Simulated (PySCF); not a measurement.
Compound: C3H6BN.
Atom-mapped SMILES: `[CH3:1][C:2]#[C:3][BH:4][NH2:5]` (hydrogens: H6, H7, H8 on C1; H9 on B4; H10, H11 on N5)

Torsions of this conformer, `[CH3:1][C:2]#[C:3][BH:4][NH2:5]`: H–N5–B4–C3 180°, H–N5–B4–C3 0°.

The closed-shell ground state was solved at several levels (PySCF, density fitting, gas phase, non-relativistic). Geometry: GFN2-xTB; no solvent, vibrations or thermal averaging.

```tsv
level	basis functions	total energy (Eh)	HOMO (eV)	LUMO (eV)	gap (eV)	dipole (D)
PBE0/pcSseg-1	115	-197.2579	-7.27	-0.28	6.99	1.68
wB97X-D/def2-SVPD	148	-197.3263	-9.18	1.42	10.60	1.55
```

Question: Estimate the row for B3LYP/pcJ-1, a basis of 195 functions; the other rows only guide the guess.

Answer: Total energy -197.5539 Eh, HOMO -7.02 eV, LUMO -0.46 eV, gap 6.56 eV, dipole 1.69 D.

Question: Over all these levels, which gives the widest orbital gap and which the narrowest?

Answer: wB97X-D/def2-SVPD (range-separated hybrid) has the widest, 10.60 eV, and B3LYP/pcJ-1 (global hybrid, 20 % exact exchange) the narrowest, 6.56 eV. Functional and basis both differ between the two, so the spread mixes both effects.

Question: How far do the dipole and the HOMO energy spread over the levels?

Answer: The dipole runs from 1.55 to 1.69 D (mean 1.64 D) and the HOMO from -9.18 to -7.02 eV.

wB97X-D is run here without its empirical dispersion term; that term would change no orbital, density or response property at a fixed geometry.

Wall-clock times with 11 atoms in the input: PBE0/pcSseg-1 NMR shielding, 7.4 s; TDDFT wB97X-D/def2-SVPD, 12 s; B3LYP/pcJ-1 indirect spin-spin coupling, 19 s. They ran on one thread (processor not recorded). The times give a sense of scale, and aren't a controlled comparison.
